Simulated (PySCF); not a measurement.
C4H5 (SMILES C1[C@]2C[C@H]12), doublet, at a GFN2-xTB geometry; MP2/6-31G (PySCF).

This input is right and runs as meant.

Here is a job for PySCF.
```python
from pyscf import gto, scf, mp

mol = gto.Mole()
mol.atom = '''
    C     0.036436    1.135232    0.300912
    C     0.063321   -1.140754    0.274404
    C     0.784348    0.013059   -0.325761
    C    -0.657227   -0.002615   -0.442038
    H    -0.059110    1.197184    1.381706
    H     0.070776    2.094855   -0.195781
    H    -0.030438   -1.230098    1.353436
    H     0.120179   -2.087472   -0.244492
    H    -1.462673   -0.004000   -1.139967
'''
mol.basis = '6-31g'
mol.charge = 0
mol.spin = 1
mol.verbose = 4
mol.build()

mf = scf.UHF(mol)
mf.kernel()

pt = mp.MP2(mf)
pt.kernel()
print('E(MP2) = %.10f' % pt.e_tot)
```

It converges to -154.47454 Eh.

Edit:
```diff
 mol.charge = 0
-mol.spin = 1
+mol.spin = 3
 mol.build()
```

### Question
What happens when this is run?

### Answer
The spin was typed as 3, another state of the same parity. The run ends without an error, but with the wrong result: -154.19538 Eh against -154.47454 Eh for the correct input (175.2 kcal/mol). Signs: electrons (alpha, beta) 16, 13 in place of 15, 14; <S^2> 3.76 in place of 0.76; MP2 correlation energy -0.3178 Eh in place of -0.3423 Eh.

Edit:
```diff
-pt = mp.MP2(mf)
+pt = mp.MP2(mf, frozen=8)
 pt.kernel()
```

### Question
What does the program do after this edit?

### Answer
`frozen` counts orbitals, but it was given the number of core electrons, 8, so valence orbitals are frozen along with the carbon 1s cores. The run ends without an error, but with the wrong result: -154.30713 Eh against -154.47454 Eh for the correct input (105.1 kcal/mol). Signs: MP2 correlation energy -0.1749 Eh in place of -0.3423 Eh.

Edit:
```diff
 mol.atom = '''
-    C     0.036436    1.135232    0.300912
-    C     0.063321   -1.140754    0.274404
-    C     0.784348    0.013059   -0.325761
-    C    -0.657227   -0.002615   -0.442038
-    H    -0.059110    1.197184    1.381706
-    H     0.070776    2.094855   -0.195781
-    H    -0.030438   -1.230098    1.353436
-    H     0.120179   -2.087472   -0.244492
-    H    -1.462673   -0.004000   -1.139967
+C     0.06885421    2.14527693    0.56864157
+C     0.11965871   -2.15571256    0.51854831
+C     1.48220207    0.02467803   -0.61559962
+C    -1.24197820   -0.00494156   -0.83533138
+H    -0.11170203    2.26234988    2.61104600
+H     0.13374746    3.95870290   -0.36997266
+H    -0.05752030   -2.32454782    2.55762282
+H     0.22710528   -3.94475022   -0.46202349
+H    -2.76405113   -0.00755966   -2.15422599
 '''
```

### Question
What does the program do after this edit?

### Answer
Coordinates in bohr were typed where the program reads ångström. The run doesn't converge: `SCF not converged.`.

Edit:
```diff
 mol.atom = '''
-    C     0.036436    1.135232    0.300912
-    C     0.063321   -1.140754    0.274404
-    C     0.784348    0.013059   -0.325761
-    C    -0.657227   -0.002615   -0.442038
-    H    -0.059110    1.197184    1.381706
-    H     0.070776    2.094855   -0.195781
-    H    -0.030438   -1.230098    1.353436
-    H     0.120179   -2.087472   -0.244492
-    H    -1.462673   -0.004000   -1.139967
+C     0.03643608    1.13523166    0.30091216
+C     0.06332066   -1.14075396    0.27440395
+C     0.78434756    0.01305905   -0.32576129
+C    -0.65722656   -0.00261496   -0.44203833
+H    -0.05911017    1.19718400    1.38170604
+H     0.07077611    2.09485536   -0.19578110
+H     0.04925680   -1.15415553    0.43625871
+H     0.12017894   -2.08747192   -0.24449230
+H    -1.46267287   -0.00400040   -1.13996730
 '''
```

### Question
What happens when this is run?

### Answer
Atom 7 was placed far too close to atom 2. The run ends without an error, but with the wrong result: -144.45398 Eh against -154.47454 Eh for the correct input (10.02 Eh). Signs: nuclear repulsion 126.63 Eh in place of 108.53 Eh; MP2 correlation energy -0.3468 Eh in place of -0.3423 Eh.
